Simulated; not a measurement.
Reactions of B$_{2}$ClH$_{3}$S, SMILES `SBBCl`.

Isolated molecules relaxed with PBE0-D4/def2-TZVP; ΔE leaves out vibrations. CCSD(T)/CBS is the MP2 limit (def2-TZVPP, def2-QZVPP) plus CCSD(T) − MP2 in def2-TZVPP, frozen cores. This one scheme is used for every species. Functionals use def2-TZVPP. One conformer a species, not always the lowest. Close contacts that the SMILES don't draw, and that count in the energies: O···B 1.66 Å in `BC(O)O`; O···B 1.70 Å in `BC(O)OBCl`.

| reaction | HF/CBS(def2) (kcal/mol) | PBE0-D4 (kcal/mol) | PBE-D4 (kcal/mol) | CCSD(T)/CBS(def2) (kcal/mol) |
| --- | --- | --- | --- | --- |
| `SBBCl` + `C[NH][AlH][OH]` → `BBCl` + `C[NH][Al]([OH])[SH]` | -6.6 | -1.8 | -0.1 | -3.1 |
| `SBBCl` + `BC(O)O` → `BC(O)OBCl` + `BS` | -37.5 | -31.6 | -30.3 | -33.6 |
| `SBBCl` + silanol → `[SiH3]OBCl` + `BS` | -41.0 | -35.8 | -35.0 | -37.5 |
| `SBBCl` + `O[SiH2][SiH3]` → `[SiH3][SiH2]OBCl` + `BS` | -40.5 | -35.6 | -34.6 | -37.2 |
| `SBBCl` + SiH₄ → `[SiH3]BCl` + `BS` | 2.5 | 2.2 | 2.0 | 2.0 |
| `SBBCl` + NH₃ → `NBCl` + `BS` | -38.3 | -35.1 | -34.4 | -35.4 |
| `SBBCl` + `[OH][AlH][Cl]` → `SB[O][AlH][Cl]` + `BCl` | -37.5 | -29.7 | -28.2 | -31.3 |
| `SBBCl` + `C[NH][Al]([CH3])[Cl]` → `CNBCl` + `[CH3][Al]([Cl])[BH]S` | -9.2 | -12.4 | -12.7 | -11.2 |
| `SBBCl` + CH₃NH₂ → `CNBS` + `BCl` | -33.3 | -30.6 | -29.8 | -31.7 |
| `SBBCl` + `O[SiH2]F` → `F[SiH2]OBS` + `BCl` | -34.5 | -28.1 | -26.9 | -29.7 |

Largest T1 diagnostic: 0.015, for `BS`.

Wall times of runs on species here (4 to 12 atoms): PBE-D4/def2-TZVPP single point (25 runs), 0.6 to 5 s each; PBE0-D4/def2-TZVP vibrational analysis (23 runs), 3.1 s to 10 min each. They ran on 2 to 4 threads of various AMD EPYC, Arm Neoverse and Intel Xeon processors (where recorded). Some hosts were shared with other jobs. The program was a development build.
